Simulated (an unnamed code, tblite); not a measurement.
Forces on Ti(NEt2)F3 (C₄H₁₀F₃NTi) at its r2SCAN-D4/def2-SVP geometry. Charge 0, multiplicity 1.

The xTB rows come from tblite.

GFN1-xTB (tblite), largest force 1.46 eV/Å:

```xyz
19
positions Å, forces eV/Å
Ti   -1.700   -1.333    0.571    0.033   -0.073   -0.052
N    -0.326   -0.244   -0.006   -1.107   -0.830    0.479
C     0.242   -0.140   -1.343    0.653   -0.198   -0.174
C    -0.116    1.163   -2.053   -0.161    0.465   -0.151
C     0.269    0.548    1.067   -0.039    0.781   -0.027
C     1.585   -0.025    1.584    0.413   -0.200    0.052
H    -0.127   -0.995   -1.933   -0.039    0.145    0.044
H     1.342   -0.253   -1.287   -0.230    0.157    0.048
H    -1.208    1.263   -2.154    0.296   -0.085    0.074
H     0.257    2.044   -1.507   -0.095   -0.339   -0.095
H     0.328    1.184   -3.060   -0.140   -0.110    0.349
H     0.396    1.595    0.729    0.161   -0.264   -0.039
H    -0.460    0.603    1.899    0.066   -0.176   -0.023
H     1.426   -1.043    1.971    0.027    0.247   -0.116
H     2.347   -0.070    0.790   -0.299    0.021    0.195
H     1.985    0.600    2.398   -0.233   -0.176   -0.266
F    -2.961   -0.312    1.263    0.779   -0.628   -0.463
F    -1.047   -2.317    1.882   -0.433    0.613   -0.861
F    -2.232   -2.268   -0.812    0.347    0.651    1.025
```

GFN2-xTB (tblite), largest force 1.14 eV/Å:

```
Ti 0.196 0.036 -0.016
N -0.877 -0.614 0.388
C 0.382 -0.221 0.257
C -0.094 0.525 -0.343
C -0.246 0.492 -0.306
C 0.537 -0.136 0.200
H -0.104 0.093 0.064
H -0.131 0.193 -0.009
H 0.309 -0.114 0.105
H -0.101 -0.386 -0.149
H -0.175 -0.046 0.396
H 0.250 -0.165 -0.046
H -0.001 -0.211 0.004
H -0.037 0.246 -0.143
H -0.323 0.045 0.248
H -0.190 -0.226 -0.313
F 0.434 -0.135 -0.309
F -0.117 0.278 -0.532
F 0.287 0.347 0.503
```

r2SCAN-D4/def2-TZVP (unnamed code), largest force 0.48 eV/Å:

```
Ti 0.171 0.113 -0.081
N 0.085 0.044 -0.084
C 0.242 -0.196 -0.162
C -0.081 0.249 -0.091
C -0.080 0.336 0.110
C 0.210 -0.121 0.059
H 0.094 0.240 0.150
H -0.283 0.049 -0.004
H 0.294 -0.034 0.029
H -0.095 -0.248 -0.141
H -0.108 -0.024 0.263
H -0.021 -0.279 0.075
H 0.200 -0.030 -0.180
H 0.065 0.272 -0.102
H -0.214 0.018 0.207
H -0.119 -0.151 -0.209
F -0.358 0.275 0.175
F 0.152 -0.264 0.340
F -0.152 -0.247 -0.354
```

Wall-clock times with 19 atoms in the input: r2SCAN-D4/def2-TZVP single point in the unnamed code, 15 s on 4 threads, on Arm Neoverse V2. Each time covers all that its run computed. The hosts were shared, and the unnamed code was a development build.
